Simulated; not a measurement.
Q: Species: Ra. Configuration: [Rn] 7s2. All-electron calculation, scalar-relativistic Kohn-Sham, LDA (Slater exchange, Perdew-Wang correlation), spin-polarised, spherical densities, finite nucleus; Fermi nuclear charge, rms radius 5.7211 fm. Program: a radial shooting solver on a logarithmic mesh with Libxc functionals. Some entries of the table are withheld. Estimate them.

orbital  occ.  eigenvalue (Ry)  <r^2> (bohr^2)
1s          2        -7646.921       0.0002967
2s          2        -1405.614        0.004458
2p          6        -1185.542        0.003898
3s          2        -348.6631         0.02857
3p          6        -286.8076         0.03015
3d         10        -229.1708         0.02503
4s          2              (1)          0.1336
4p          6        -65.21505          0.1546
4d         10              (2)          0.1702
4f         14        -20.05360          0.1772
5s          2        -17.80663          0.5981
5p          6        -11.73283          0.7653
5d         10         -5.09173           1.131
6s          2         -2.58302           3.127
6p          6         -1.22837           4.967
7s          2         -0.25126           24.75

A: 
(1) 4s eigenvalue (Ry): -85.46974
(2) 4d eigenvalue (Ry): -43.51976

The run behind this needed 3 s of wall time on one thread (processor not recorded).
